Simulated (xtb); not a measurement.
xtb input (GFN1-xTB):

```bash
xtb mol.xyz --gfn 1 --sp --chrg 0 --uhf 1
```
mol.xyz:
```
2

Mg    -0.00000000    -0.00000000    -2.12540836
I      0.00000000     0.00000000     0.48122453
```

End of the output:

```
         :::::::::::::::::::::::::::::::::::::::::::::::::::::
         ::                     SUMMARY                     ::
         :::::::::::::::::::::::::::::::::::::::::::::::::::::
         :: total energy              -4.680045728306 Eh    ::
         :: gradient norm              0.017528772099 Eh/a0 ::
         :: HOMO-LUMO gap              6.024127801581 eV    ::
         ::.................................................::
         :: SCC energy                -4.687766564159 Eh    ::
         :: -> electrostatic           0.004124605577 Eh    ::
         :: repulsion energy           0.008288652006 Eh    ::
         :: dispersion energy         -0.000567816152 Eh    ::
         :: halogen bond corr.         0.000000000000 Eh    ::
         :: add. restraining           0.000000000000 Eh    ::
         :: total charge               0.000000000000 e     ::
         :::::::::::::::::::::::::::::::::::::::::::::::::::::

           -------------------------------------------------
          |                Property Printout                |
           -------------------------------------------------

    * Orbital Energies and Occupations

         #    Occupation            Energy/Eh            Energy/eV
      -------------------------------------------------------------
         1        2.0000           -0.8380274             -22.8039
         2        2.0000           -0.4256890             -11.5836
         3        2.0000           -0.3896739             -10.6036
         4        2.0000           -0.3896739             -10.6036
         5        1.0000           -0.3243009              -8.8247 (HOMO)
         6                         -0.1029183              -2.8005 (LUMO)
         7                         -0.1029183              -2.8005
         8                         -0.0334020              -0.9089
         9                         -0.0334020              -0.9089
Note: The following floating-point exceptions are signalling: IEEE_UNDERFLOW_FLAG IEEE_DENORMAL
normal termination of xtb
        10                         -0.0168092              -0.4574
        11                          0.0132381               0.3602
        12                          0.0132381               0.3602
        13                          0.2134364               5.8079
      -------------------------------------------------------------
                  HL-Gap            0.2213826 Eh            6.0241 eV
             Fermi-level           -0.2852369 Eh           -7.7617 eV

  Mulliken/CM5 charges         n(s)   n(p)   n(d)
     1Mg    0.13658  0.16874   1.434  0.430  0.000
     2I    -0.13658 -0.16874   1.962  5.174  0.000

Wiberg/Mayer (AO) data.
largest (>0.10) Wiberg bond orders for each atom

 ---------------------------------------------------------------------------
     #   Z sym  total        # sym  WBO       # sym  WBO       # sym  WBO
 ---------------------------------------------------------------------------
     1  12 Mg   1.225 --     2 I    1.225
     2  53 I    1.225 --     1 Mg   1.225
 ---------------------------------------------------------------------------

Topologies differ in total number of bonds
Writing topology from bond orders to xtbtopo.mol

 dipole moment from electron density (au)
     X       Y       Z
   0.0000  -0.0000  -1.0166  total (Debye):    2.584

           -------------------------------------------------
          | TOTAL ENERGY               -4.680045728306 Eh   |
          | GRADIENT NORM               0.017528772099 Eh/α |
          | HOMO-LUMO GAP               6.024127801581 eV   |
           -------------------------------------------------

------------------------------------------------------------------------
------------------------------------------------------------------------
 total:
 SCF:
```
